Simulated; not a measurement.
H2BN, SMILES `B[N]` (charge 0, multiplicity 3).

Cartesian coordinates (Å):
SMILES: B[N]
```xyz
4

B     -0.0665     0.0043     0.2472
N      1.3595    -0.0876     0.0164
H     -0.7233    -0.9947     0.2791
H     -0.5697     1.0780     0.4031
```
Charge 0, spin multiplicity 3.

Give the CASSCF energy, the corrected energy and the weight of the reference for frozen-core fic-MRCISD+Q@CASSCF(2e,2o)/cc-pVTZ // B3LYP-D3(BJ)/def2-TZVP.


```json
{
 "CASSCF energy": "-80.2451 Ha",
 "corrected_energy": "-80.5154 Ha",
 "weight_of_the_reference": "0.919"
}
```
